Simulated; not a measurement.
Consider the redistribution: `[OH][Mg][Cl]` + `CO[SiH](C)N` → `[MgH][Cl]` + `CO[Si](C)(N)O`.

Gas-phase electronic energies from the program, PBE0-D4/def2-TZVP geometries. CCSD(T)/CBS is the MP2 limit (def2-TZVPP, def2-QZVPP) plus CCSD(T) − MP2 in def2-TZVPP, frozen cores. DFT in def2-TZVPP. B3LYP here is the variant with VWN-RPA as its local correlation; programs differ in this. For Mg outer-core shells are correlated without core-valence functions, which leaves a few kJ/mol of doubt a bond. One conformer a species, not always the lowest.

`[OH][Mg][Cl]`:

```xyz
4

O    -0.619   -1.002   -0.155
Mg    0.286    0.470    0.123
Cl    1.403    2.295    0.521
H    -1.070   -1.764   -0.489
```

`CO[SiH](C)N`:

Z-matrix (Å, degrees):
```
C
O 1 1.405
H 1 1.092 2 108.6
H 1 1.097 2 111.6 3 -119.1
H 1 1.097 2 111.7 3 119.3
Si 2 1.650 1 123.3 3 -170.9
N 6 1.710 2 114.4 1 58.8
C 6 1.863 2 110.9 1 -62.1
H 6 1.482 2 102.2 1 177.2
H 7 1.006 6 123.2 2 64.0
H 7 1.005 6 122.6 2 -98.8
H 8 1.092 6 110.6 2 -51.5
H 8 1.094 6 111.5 2 68.3
H 8 1.092 6 110.8 2 -171.5
```

`[MgH][Cl]`:

Z-matrix (Å, degrees):
```
Mg
Cl 1 2.187
H 1 1.686 2 179.9
```

`CO[Si](C)(N)O`:

```xyz
15

C    -0.409    0.567   -1.990
O    -0.252    1.126   -0.709
Si   -0.080    0.231    0.662
C     1.491   -0.759    0.641
N    -1.376   -0.861    0.846
O    -0.077    1.369    1.847
H    -0.764    1.346   -2.667
H     0.543    0.185   -2.377
H    -1.137   -0.251   -1.984
H     1.648   -1.269    1.595
H     1.482   -1.513   -0.150
H     2.348   -0.103    0.472
H    -1.216   -1.793    1.189
H    -2.303   -0.540    1.071
H     0.102    2.264    1.553
```

(1) Is it downhill or uphill in electronic energy at CCSD(T)/CBS, and by how much? (An estimate is asked.)

(2) What do these levels give: ωB97X-V, ωB97M-V, B3LYP, MP2/def2-TZVPP, SCS-MP2/def2-TZVPP, CCSD(T)/def2-TZVPP, HF/def2-QZVPP, MP2/def2-QZVPP, SCS-MP2/def2-QZVPP, HF/CBS(def2), MP2/CBS(def2), CCSD/CBS(def2)? (An estimate is asked.)

Largest T1 diagnostic among the species: 0.011.

Answers

(1) The calculation gave: Nearly level: ΔE = +1.2 kJ/mol.

(2) The program gave: ωB97X-V -7.1, ωB97M-V -10.4, B3LYP -0.9, MP2/def2-TZVPP 1.0, SCS-MP2/def2-TZVPP 0.7, CCSD(T)/def2-TZVPP -7.1, HF/def2-QZVPP -9.8, MP2/def2-QZVPP 6.4, SCS-MP2/def2-QZVPP 5.9, HF/CBS(def2) -9.6, MP2/CBS(def2) 9.3, CCSD/CBS(def2) 1.8 kJ/mol.

From PBE to PBE0 (25 % exact exchange), in def2-TZVPP and without D4, ΔE moves by −3.3 kJ/mol. The D4 term adds −5.4 kJ/mol with B3LYP and −2.9 kJ/mol with PBE0; it sums over pairs of atoms, weighted by their polarisabilities, and B3LYP, whose exchange is more repulsive, gets the larger term. In def2-TZVPP, CCSD(T) changes the Hartree–Fock value by +4.7 kJ/mol (the triples alone add −0.6 kJ/mol) and MP2 changes it by +12.8 kJ/mol.

Wall times of runs on species here (3 to 15 atoms): B97M-V/def2-TZVPP single point (2 runs), 1.2 to 2.3 s each on 2 to 4 threads; wB97X-V/def2-TZVPP single point (4 runs), 1.2 to 4.4 s each on 2 to 4 threads, plus one NVIDIA H100 GPU for 2 of the runs; CCSD(T)/def2-TZVPP single point (4 runs), 0.9 to 9 s each on 2 to 4 threads, plus one NVIDIA H100 GPU for 2 of the runs; MP2/def2-QZVPP single point (2 runs), 3.8 to 5.5 s each on one NVIDIA H100 GPU, with 2 threads; PBE0-D4/def2-TZVP vibrational analysis (2 runs), 3.8 to 8.5 s each on 2 to 4 threads; PBE0-D4/def2-TZVP relaxation (4 runs), 1.7 to 40 s each on 2 to 4 threads, plus one NVIDIA H100 GPU for 2 of the runs. They ran on AMD EPYC 7R13 or Arm Neoverse V1 (where recorded). Some hosts and some GPUs were shared, and the program was a development build.
